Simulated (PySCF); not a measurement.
Work out the structure from these simulated measurements.

Formula: C8H25NSi3.

| Quantity | Value |
| --- | --- |
| Triplet | lowest triplet excitation (Tamm–Dancoff): 5.93 eV [TDA B3LYP/def2-SVPD] |
| 13C NMR | chemical shifts (computed TMS as zero) by class: 4.0 (6 C), 3.1 (2 C) ppm [GIAO B3LYP/pcSseg-1] |
| UV, strongest line | among the 10 lowest singlet transitions: S6 at 7.07 eV (175 nm, f = 0.068) [TDDFT B3LYP/def2-SVPD] |
| Rotational structure | rotational constants A, B, C: 0.639, 0.569, 0.422 GHz [PBE0-D3(BJ)/def2-SVP] |
| UV, first state | lowest singlet excitation: 5.98 eV (207 nm, f = 0.042) [TDDFT B3LYP/def2-SVPD] |
| NMR, other nuclei | isotropic shieldings of nuclei other than C and H, by class: 212 (1 N), 333 (2 Si), 350 (1 Si) ppm [GIAO B3LYP/pcSseg-1] |

Gas-phase values; electronic properties from PySCF, density fitting. Levels stand in brackets. Isolated species at its PBE0-D3(BJ)/def2-SVP geometry (one conformer only). NMR values are class means; diastereotopic atoms form classes of their own.

Q: Propose a structure and show how it fits.

A: 8 carbons fall into 2 classes; from least to most shielded: carbon bonded to Si and 3 H (4.0 ppm, 6 C, up to 2.7 ppm apart in this geometry), carbon bonded to Si and 3 H (3.1 ppm, 2 C). The other shieldings belong to: 212 ppm, nitrogen bonded to 3 Si; 333 ppm, silicon bonded to 3 C and N; 350 ppm, silicon bonded to 2 C, N and H. The optimised geometry has point group C1 and is an asymmetric top. Structure: SiHMe2(N(SiMe3)2), `[H][Si](C)(C)N([Si](C)(C)C)[Si](C)(C)C`. The assignments are read from this structure; whether some other isomer fits the data as well wasn't checked.

Wall times with 37 atoms in the input: B3LYP/pcSseg-1 NMR shielding, 65 s; TDDFT B3LYP/def2-SVPD, 2.5 min; PBE0-D3(BJ)/def2-SVP geometry optimisation, 8.5 min. They ran on 2 threads of Intel Xeon 6975P-C. The times give a sense of scale, and aren't a controlled comparison. The hosts were shared with other jobs, which can slow a run.
